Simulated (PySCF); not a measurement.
Ga(F)2(OH)(OH2) (F2GaH3O2), SMILES O.[F][Ga]([F])[OH] (of its parts, which are bonded in the computed structure), neutral, multiplicity 1. Atoms are numbered in the order given.

```xyz
8

Ga     0.1689    -0.0648    -0.1258
F      0.9719     1.4431     0.2956
F      0.9911    -1.5388     0.3324
O     -1.0112    -0.0706    -1.4680
H     -0.9314    -0.8127    -2.0744
O     -1.3297     0.3277     1.2294
H     -2.1031     0.4157     0.6486
H     -1.1402     1.2108     1.5821
```

Coordinates come from a PBE0-D3(BJ)/def2-SVP optimisation. The structure was generated by enumeration; whether it is a known compound was not checked. Other conformers were not sampled.

Two levels are set side by side: PBE/pcSseg-1 (PySCF) and KT2/pcSseg-1 (PySCF). GIAO shifts against CFCl3 (¹⁹F), H2O (¹⁷O), TMS (¹H) at the same level; non-relativistic, no solvent, atoms listed together averaged. Differences are taken from unrounded values.

```json
[
 {"quantity": "δ(¹⁷O) of O4 (ppm)", "KT2": "23.6", "PBE": "25.0", "PBE minus KT2": "1.4"},
 {"quantity": "δ(¹H) of H5 (ppm)", "KT2": "1.20", "PBE": "1.19", "PBE minus KT2": "-0.02"},
 {"quantity": "δ(¹⁷O) of O6 (ppm)", "KT2": "46.9", "PBE": "51.3", "PBE minus KT2": "4.4"}
]
```

Rough cost on one machine, each run with all the roots and properties that it gave: KT2 against PBE within a factor of 2.
